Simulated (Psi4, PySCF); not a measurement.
Psi4 was given this input:
```
memory 2 GB

molecule {
1 1
  O    -0.12196456   -0.11943116    1.32799784
  C    -0.00798184   -0.01099008    0.06880575
  C     0.07373480    1.28361169   -0.60229975
  C     0.04849087   -1.25339967   -0.69585394
  H    -0.32280816    2.10426178   -0.00494255
  H     0.33273813   -2.09663446   -0.06823236
  H    -0.40234208    1.26246429   -1.58195675
  H     1.13051027    1.50223461   -0.79778580
  H     0.69259699   -1.16845430   -1.56935464
  H    -0.95587967   -1.46687807   -1.07995797
  H    -0.18456204    0.70312382    1.85433503
}

set basis sto-3g
set freeze_core true
set mp2_type conv
set scf_type pk
set puream true
set d_convergence 1e-8

energy('ccsd(t)')
print_variables()
```

Question: Write the same job for PySCF.

Answer: This is not unique; one that fits is 
```python
from pyscf import gto, scf, cc

mol = gto.Mole()
mol.atom = '''
    O    -0.121965   -0.119431    1.327998
    C    -0.007982   -0.010990    0.068806
    C     0.073735    1.283612   -0.602300
    C     0.048491   -1.253400   -0.695854
    H    -0.322808    2.104262   -0.004943
    H     0.332738   -2.096634   -0.068232
    H    -0.402342    1.262464   -1.581957
    H     1.130510    1.502235   -0.797786
    H     0.692597   -1.168454   -1.569355
    H    -0.955880   -1.466878   -1.079958
    H    -0.184562    0.703124    1.854335
'''
mol.basis = 'sto-3g'
mol.charge = 1
mol.spin = 0
mol.verbose = 3
mol.build()

mf = scf.RHF(mol)
mf.kernel()

mycc = cc.CCSD(mf, frozen=4)
mycc.kernel()
et = mycc.ccsd_t()
print('E(CCSD(T)) = %.10f' % (mycc.e_tot + et))
```

Both were run: Psi4 gave -190.190074 Eh and PySCF -190.190074 Eh, 0.000 mEh apart.
